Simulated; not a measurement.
The numbers below are computed, except where a source is named.
All-electron atom: Am4+ in [Rn] 5f5. Level of theory: scalar-relativistic Kohn-Sham, LDA (Slater exchange, VWN5 correlation), spin-polarised, spherical densities, finite nucleus; open shells are filled with parallel spins first (spin-orbit coupling, left out, can overturn this in heavy ions); Fermi nuclear charge, rms radius 5.9048 fm (a radial shooting solver on a logarithmic mesh with Libxc functionals).

Unscreened Slater integrals over Kohn-Sham orbitals (eV). They are taken over the spin-up orbitals.

integral,value
"F0(5f,5f)",20.957
"F2(5f,5f)",10.526
"F4(5f,5f)",6.8958
"F6(5f,5f)",5.0688
"F0(5f,6p)",16.930
"F2(5f,6p)",7.6490
"G2(5f,6p)",4.9905
"G4(5f,6p)",3.7278
"F0(5f,6s)",19.199
"G3(5f,6s)",6.1164
"F0(5f,5d)",24.253
"F2(5f,5d)",11.624
"F4(5f,5d)",7.5163
"G1(5f,5d)",13.857
"G3(5f,5d)",8.5774
"G5(5f,5d)",6.1272
"F0(6p,6p)",15.074
"F2(6p,6p)",8.2936
"F0(6p,6s)",16.336
"G1(6p,6s)",10.236
"F0(6p,5d)",18.283
"F2(6p,5d)",6.2368
"G1(6p,5d)",1.8298
"G3(6p,5d)",1.7643
"F0(6s,6s)",18.172
"F0(6s,5d)",21.315
"G2(6s,5d)",3.7169
"F0(5d,5d)",29.796
"F2(5d,5d)",15.784
"F4(5d,5d)",10.766

Derived for the open shells (J is the average intra-shell exchange parameter used in DFT+U). 5f: F4/F2 = 0.655, F6/F2 = 0.482, J = (286 F2 + 195 F4 + 250 F6)/6435 = 0.8737 eV.

The run behind this took 0.42 s of wall time on one thread (processor not recorded).
